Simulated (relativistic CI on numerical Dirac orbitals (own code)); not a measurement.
Mc⁶⁹⁺: sensitivity of the levels to the model

Base calculation: Dirac-Coulomb-Breit CI, separate exchange-only KLI orbitals for each configuration, model QED (radiative potential, 1s self-energy scaled to tabulated hydrogen-like ionisation energies up to Z = 110 and extrapolated), unscaled Slater integrals.

Configurations in the expansion (outside the closed core [Ar] 3d10): 4s2 4p6 4d10, 4s2 4p6 4d9 4f, 4s2 4p5 4d10 4f, 4s 4p6 4d10 4f, 4s2 4p6 4d9 5s, 4s2 4p6 4d9 5p, 4s2 4p6 4d9 5d, 4s2 4p5 4d10 5s, 4p6 4d10 4f2, 4p6 4d9 4f3, 4p5 4d10 4f3, 4p6 4d9 4f2 5s, 4p6 4d9 4f2 5p, 4p6 4d9 4f2 5d. Double excitations out of closed p, d and f shells are left out; levels of such configurations are missing from the list, as are those of other unlisted configurations, and high levels can miss mixing partners. These lack a partner that the ground configuration has and come out too high: 4s2 4p5 4d10 5s.

The lowest level and the first level of each name with at least 55 % of one term (blank where a level has no safe partner in the second run):

```tsv
Level	Base (eV)	Shift (eV)
4s2 4p6 4d10 1S_0	0.00	0.00
4s2 4p6 4d9 4f 3P°_0	390.89	+1.96
4s2 4p6 4d9 4f 3P°_1	398.38	+1.32
4s2 4p6 4d9 4f 3H°_6	454.29	+0.83
4s2 4p6 4d9 4f 3F°_4	464.22	-0.10
4s2 4p6 4d9 4f 3G°_5	467.41	-0.43
4s2 4p6 4d9 4f 3H°_4	572.53	+0.69
4s2 4p6 4d9 4f 3G°_3	586.70	-0.68
4s2 4p6 4d9 4f 1P°_1	627.34	-6.06
4s2 4p5 4d10 4f 3D_1	947.26	+1.17
4s2 4p5 4d10 4f 3G_5	1006.00	+0.53
4s2 4p5 4d10 4f 3F_4	1018.40	-0.68
4s2 4p5 4d10 4f 1D_2	1019.54	-0.88
4s2 4p6 4d9 5s 3D_3	1294.87	+0.13
4s2 4p6 4d9 5s 1D_2	1297.52	-0.13
4s2 4p6 4d9 5s 3D_1	1466.90	+0.10
4s2 4p6 4d9 5s 3D_2	1468.43	-0.07
4s2 4p6 4d9 5p 3F°_2	1585.28	+0.30
4s2 4p5 4d10 5s 3P°_2	1835.10	+1.08
4s2 4p6 4d9 5p 3F°_4	1846.39	+0.15
4s2 4p6 4d9 5p 3D°_3	1852.02	-0.41
4s2 4p5 4d10 4f 3G_3	1976.47	+0.46
```

At this charge energies of transitions that change n are usually good to better than 1 %, and those within a shell (Δn = 0) to a few per cent.

(1) One thing was changed in a second run, which moved the levels as shown. Which?
A. valence Slater integrals scaled by 0.9
B. configuration mixing switched off
C. Breit term removed
D. QED terms removed

## Answers

(1) A. Valence Slater integrals scaled by 0.9. Scaling acts on the splittings between terms and on the mixing, and leaves the fine structure of pure LS terms nearly alone; in jj coupling it moves the levels of one term differently.

LS names give the leading component of a level, which can be under half, so a name can repeat, a term be missing and a line seem to break the LS rules.

Run times: two timed runs behind this took 1.4 s of wall time each, on one thread of Intel Xeon 6975P-C (Granite Rapids). The hosts were shared with other jobs, which can slow a run.
